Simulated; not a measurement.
Consider the hydrogenolysis of a Ge–F bond: `C[O][Ge][F]` + H₂ → `C[O][GeH]` + H–F.

Program: an electronic-structure code. Geometries: PBE0-D4/def2-TZVP. ΔE: electronic, gas phase. CBS: MP2 limit from def2 TZ/QZ plus the TZ coupled-cluster correction, frozen cores. This one scheme is used for every species. DFT in def2-TZVPP. For Ge outer-core shells are correlated without core-valence functions, which leaves a few kJ/mol of doubt a bond. Scalar relativity is left out up to krypton. Each species was taken in one conformer, which may not be the lowest.

```csv
level,ΔE (eV)
PBE0-D4,1.24
BHLYP-D4,1.30
r2SCAN0,1.31
HF/def2-TZVPP,1.19
```

Problem. What does CCSD(T)/CBS give? (Estimate.)

Solution. The program gave: +1.27 eV. The listed levels differ from it by -0.03, 0.03, 0.04, -0.08 eV.

Problem. What do rigid-rotor, harmonic-oscillator terms from PBE0-D4/def2-TZVP frequencies (298.15 K, 1 bar) make of the CCSD(T)/CBS value? (An estimate is asked.)

Solution. The program gave: ΔZPE = +0.10 eV, ΔH = +1.34 eV, ΔS = 15 J/(mol·K), ΔG = +1.29 eV.

Largest T1 diagnostic among the species: 0.016.

From r2SCAN to r2SCAN0 (25 % exact exchange), in def2-TZVPP and without D4, ΔE moves by −0.10 eV. Leaving LDA and LC-ωPBE aside and taking each functional with its dispersion term where it has one, the values, not all of them listed here, spread over 0.19 eV, from HSE06-D4 to BLYP-D4. In def2-TZVPP, CCSD(T) changes the Hartree–Fock value by +0.04 eV (the triples alone add +0.04 eV) and MP2 changes it by +0.12 eV.

CCSD(T)/CBS has its own doubt, a few kJ/mol and more with outer-core shells, so smaller differences from it don't rank the levels.

Wall-clock times of runs on species here (2 to 7 atoms): BLYP-D4/def2-TZVPP single point (4 runs), 0.1 to 1.8 s each; PBE0-D4/def2-TZVPP single point (4 runs), 0.05 to 2.5 s each; BHLYP-D4/def2-TZVPP single point (4 runs), 0.1 to 2.5 s each; PBE0-D4/def2-TZVP relaxation (4 runs), 0.15 to 20 s each; CCSD(T)/def2-TZVPP single point (4 runs), 0.1 to 56 s each; PBE0-D4/def2-TZVP vibrational analysis (4 runs), 0.15 to 89 s each. They ran on 2 threads (processor not recorded). The program was a development build.
